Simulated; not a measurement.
The gradient vanishes at this geometry of TiCl4 (point group C2v).

```xyz
5

Ti    -0.2959     0.0244     0.1795
Cl     1.0898    -1.3631    -1.1783
Cl    -0.3525    -0.5323     2.3165
Cl    -2.1405     0.7377    -0.8047
Cl     1.6991     1.1332    -0.5130
```
Charge 0, spin multiplicity 3.

Task: Is this stationary point a minimum or a saddle point for B3LYP (VWN5)/def2-TZVP, unrestricted? Give the evidence from the Hessian.

Result: Minimum. Harmonic wavenumbers (cm⁻¹): 60, 93, 95, 96, 208, 287, 319, 442, 486. At this point <S²> = 2.01. The multiplicity was held at 3; other spin states were not compared, and one may lie lower.
